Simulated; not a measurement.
Fm XCIX, configuration [He] (the NIST ground configuration).

Calculated with a radial shooting solver on a logarithmic mesh with Libxc functionals: Dirac Kohn-Sham, PBE, spin-unpolarised, spherical densities, finite nucleus; Fermi nuclear charge, rms radius 5.89 fm (estimated from 0.836 A^(1/3) + 0.57 fm).

Energy parts (eV):
| part | energy |
|---|---|
| total | -320146.55 |
| kinetic | 460780.74 |
| electron-nucleus | -783099.98 |
| Hartree | 4406.62 |
| exchange-correlation | -2233.92 |

Orbitals (lengths in bohr, moments of r in powers of bohr; r(max) is where P^2 peaks; r(90%) holds 90 % of the orbital's charge):
orbital,occ.,eigenvalue (eV),r(max),<r>,r(90%),<1/r>,small-component weight
1s1/2,2,-158166.9,0.006901,0.01195,0.0223,144.0,1.56e-01
2s1/2,0,-40786.08,0.04138,0.04746,0.0754,38.91,4.02e-02
2p1/2,0,-40599.59,0.02836,0.03749,0.0640,38.94,4.01e-02
2p3/2,0,-34029.66,0.03781,0.04797,0.0775,26.45,3.35e-02

The highest occupied level is 1s1/2 at -158167 eV. The density falls to 0.001 e/bohr^3 at r = 0.10 bohr. Summed over all electrons, <r^2> = 0.0004057 bohr^2, which gives a Langevin (diamagnetic) susceptibility term of -0.000321 x 10^-6 cm^3/mol.

Cost: the run behind this needed 0.02 s (wall time) on one thread (processor not recorded).
